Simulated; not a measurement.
Frontier orbitals of C$_{3}$H$_{10}$Ge, SMILES `[CH3][GeH]([CH3])[CH3]`.

Cartesian coordinates in Å:
```
C -0.159 -0.162 -1.839
Ge -0.356 0.376 0.032
C 1.348 1.053 0.713
C -0.942 -1.152 1.105
H -1.104 -0.537 -2.235
H 0.159 0.683 -2.452
H 0.589 -0.952 -1.928
H -1.419 1.496 0.126
H 2.114 0.277 0.653
H 1.252 1.363 1.755
H 1.683 1.912 0.129
H -1.897 -1.536 0.742
H -0.205 -1.956 1.050
H -1.062 -0.866 2.151
```

Charge 0, multiplicity 1. Correlated methods include outer-core shells of Ge, which these sets cover unevenly. Scalar relativity is left out up to krypton. All single points use the PBE0-D4/def2-TZVP geometry. Basis def2-TZVPP.

Orbital energies of one run (eV). Highest occupied ones, from the top: -8.45, -8.45, -8.71, -11.05, -11.25, -11.25, -11.64, -11.64, -11.91, -13.95, -19.54, -19.54, -20.51, -33.37. Empty: 1.63, 2.07, 2.07, 2.63, 3.27, 3.58.

**Question.** Which functional gave them?
A. LC-ωPBE
B. CAM-B3LYP
C. r2SCAN0
D. ωB97X-V

**Answer.** C. HOMO energies: r2SCAN0 -8.45, ωB97X-V -10.63, LC-ωPBE -11.00, CAM-B3LYP -9.63 eV.

LC-ωPBE has ω = 0.4 bohr⁻¹.

Wall-clock times of runs on this molecule (14 atoms): LC-wPBE/def2-TZVPP single point, 2.3 s; PBE0-D4/def2-TZVPP single point, 2.6 s; PBE0-D4/def2-TZVP relaxation, 10 s; PBE0-D4/def2-TZVP vibrational analysis, 2.5 min. They ran on 4 threads of Intel Xeon Platinum 8488C. The hosts were shared, so the times are rough. The program was a development build.
